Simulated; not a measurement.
Results of a calculation; reference values are marked as such.
Polarisability of the hassium ion Hs6+, [Rn] 5f14 6d2, at imaginary frequency. Code: a radial shooting solver on a logarithmic mesh with Libxc functionals. Model: scalar-relativistic Kohn-Sham, LB94 model potential, spin-polarised, spherical densities, finite nucleus; open shells are filled with parallel spins first (spin-orbit coupling, left out, can overturn this in heavy ions); Fermi nuclear charge, rms radius 5.97 fm (estimated from 0.836 A^(1/3) + 0.57 fm). Response by self-consistent Sternheimer equations with the Hartree and adiabatic LDA kernel, the relativistic mass of each level held fixed and spin-orbit coupling left out.

w (hartree)  alpha1(iw) (bohr^3)
0.00266                    3.726
0.0143                     3.726
0.0360                     3.724
0.0697                     3.717
0.118                      3.701
0.186                      3.666
0.280                      3.594
0.413                      3.460
0.605                      3.229
0.892                      2.866
1.35                       2.351
2.12                       1.707
3.59                       1.029
6.94                      0.4595
17.5                      0.1134

Static values: alpha1 = 3.726 bohr^3 (0.5522 angstrom^3; uncoupled 6.190). C6 = 20.55, triple-dipole C9 = 52.25 atomic units. One-pole (London) frequency 4 C6 / (3 alpha1^2) = 1.973 hartree, against 2.916 for minus the highest occupied eigenvalue.

The run behind this needed 4 s (wall time) on one thread (processor not recorded).
